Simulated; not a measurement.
Bh II, configuration [Rn] 5f14 6d4 7s2. All-electron calculation, Dirac Kohn-Sham, PBE, spin-unpolarised, spherical densities, point nucleus; open shells are shared between the two j in proportion to 2j + 1. Program: a radial shooting solver on a logarithmic mesh with Libxc functionals.

Normalised radial functions P(r) = r R(r) (large component), r in bohr:

```
   r/bohr * 7s1/2, o 6d3/2 (the largest magnitude, 0.795, reaches the edge; | marks zero, & curves that meet)
 0.002233                             o *
 0.003051                             o *
 0.004168                             o *
 0.005694                             o *
 0.007779                             o*
  0.01063                             &
   0.0144                            *|o
  0.01968                           * |o
  0.02688                          *  | o
  0.03673                           * |   o
  0.05017                             *    o
  0.06854                             |  *  o
  0.09364                             |   &
   0.1279                            o*
   0.1748                      o *    |
   0.2388                     o    *  |
   0.3262                             |o   *
   0.4456                             |      *   o
   0.6088                          *  |         o
   0.8317                 *      o    |
    1.136        o               *    |
    1.552  o                          |           *
    2.121      o                      |                       *
    2.897               o             |                     *
    3.958                       o     |           *
    5.407                           o |   *
    7.387                             o*
```

7s1/2: eigenvalue -15.038 eV, 6 radial nodes at r = 0.0112, 0.0487, 0.126, 0.273, 0.562, 1.25 bohr, <r> = 2.69 bohr, 90 % of the charge inside 3.88 bohr. 6d3/2: eigenvalue -14.108 eV, 3 radial nodes at r = 0.123, 0.318, 0.766 bohr, <r> = 1.97 bohr, 90 % of the charge inside 3.00 bohr.

Run time: the run behind this needed 0.12 s of wall time on one thread (processor not recorded).
